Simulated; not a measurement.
Reactions of `N#CCC1CO1`.

Isolated molecules relaxed with PBE0-D4/def2-TZVP; ΔE leaves out vibrations. CBS: MP2 limit from def2 TZ/QZ plus the TZ coupled-cluster correction, frozen cores. This one scheme is used for every species. Functionals use def2-TZVPP. For Br outer-core shells are correlated without core-valence functions, which leaves a few kJ/mol of doubt a bond. Scalar relativity is left out up to krypton. One conformer a species, not always the lowest.

```csv
reaction,r2SCAN-D4 (eV),ωB97M-V (eV),HF/CBS(def2) (eV)
`N#CCC1CO1` + `[SiH3]S` → `N#CS[SiH3]` + `CC1CO1`,0.16,0.24,0.36
`N#CCC1CO1` + `BCl` → `ClBC1CO1` + acetonitrile,-0.56,-0.50,-0.38
`N#CCC1CO1` + H–F → `N#CCF` + `C1CO1`,0.82,0.84,0.68
`N#CCC1CO1` + H–F → `FCC1CO1` + `C#N`,0.76,0.74,0.63
`N#CCC1CO1` + HBr → `N#CCBr` + `C1CO1`,0.53,0.55,0.55
`N#CCC1CO1` + HBr → `BrC1CO1` + acetonitrile,0.10,0.16,0.22
`N#CCC1CO1` + `OCF` → `N#COCF` + `CC1CO1`,0.76,0.84,0.84
```

Q: Give the CCSD(T)/CBS values in the same order. (Best estimate.)

A: the program gave: 0.23, -0.47, 0.95, 0.82, 0.54, 0.18, 0.90 eV.

Largest T1 diagnostic: 0.014, for `C#N`.

Wall times of runs on species here (2 to 11 atoms): PBE0-D4/def2-TZVPP single point (17 runs), 0.15 to 9.5 s each; PBE0-D4/def2-TZVP vibrational analysis (16 runs), 1.2 s to 4.1 min each. They ran on 2 to 4 threads of various AMD EPYC, Arm Neoverse and Intel Xeon processors (where recorded). Some hosts were shared, and the program was a development build.
